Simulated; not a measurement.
The numbers below are computed, except where a source is named.
Q: Neutral francium, configuration [Rn] 7s1. Level of theory: scalar-relativistic Kohn-Sham, PBE, spin-polarised, spherical densities, point nucleus; open shells are filled with parallel spins first (spin-orbit coupling, left out, can overturn this in heavy ions); hard spherical wall at 3.5 bohr (a radial shooting solver on a logarithmic mesh with Libxc functionals). Some entries of the table are withheld. Estimate them.

| orbital | occ. | eigenvalue (hartree) | <r> (bohr) |
|---|---|---|---|
| 1s up | 1 | -3726.493 | 0.01479 |
| 1s down | 1 | -3726.491 | 0.01479 |
| 2s up | 1 | -681.2013 | 0.06218 |
| 2s down | 1 | -681.2003 | 0.06218 |
| 2p up | 3 | -575.4392 | 0.05719 |
| 2p down | 3 | -575.4382 | 0.05719 |
| 3s up | 1 | -167.5720 | 0.1604 |
| 3s down | 1 | -167.5709 | 0.1604 |
| 3p up | 3 | -137.7798 | 0.1635 |
| 3p down | 3 | -137.7788 | 0.1635 |
| 3d up | 5 | -109.7724 | 0.1484 |
| 3d down | 5 | -109.7714 | 0.1484 |
| 4s up | 1 | -40.08665 | 0.3501 |
| 4s down | 1 | -40.08496 | 0.3501 |
| 4p up | 3 | -30.34158 | 0.3751 |
| 4p down | 3 | -30.33971 | 0.3751 |
| 4d up | 5 | -19.80715 | 0.3915 |
| 4d down | 5 | -19.80503 | 0.3915 |
| 4f up | 7 | -8.37185 | 0.3974 |
| 4f down | 7 | -8.36963 | 0.3974 |
| 5s up | 1 | -7.57304 | 0.7507 |
| 5s down | 1 | -7.56921 | 0.7506 |
| 5p up | 3 | -4.70655 | 0.8502 |
| 5p down | 3 | -4.70182 | 0.8498 |
| 5d up | 5 | -1.57267 | 1.047 |
| 5d down | 5 | -1.56514 | 1.046 |
| 6s up | 1 | -0.58729 | 1.730 |
| 6s down | 1 | -0.57479 | 1.726 |
| 6p up | 3 | (1) | 1.963 |
| 6p down | 3 | (2) | 1.954 |
| 6d up | 0 | (3) | 2.167 |
| 6d down | 0 | (4) | 2.157 |
| 7s up | 1 | (5) | 2.173 |
| 7s down | 0 | (6) | 2.175 |
| 7p up | 0 | 2.07400 | 2.122 |
| 7p down | 0 | 2.10627 | 2.131 |

A: 
(1) 6p up eigenvalue (hartree): 0.05127
(2) 6p down eigenvalue (hartree): 0.06730
(3) 6d up eigenvalue (hartree): 0.86557
(4) 6d down eigenvalue (hartree): 0.89022
(5) 7s up eigenvalue (hartree): 1.39596
(6) 7s down eigenvalue (hartree): 1.43298

Run time: the calculation behind this needed 0.33 s of wall time on one thread (processor not recorded).
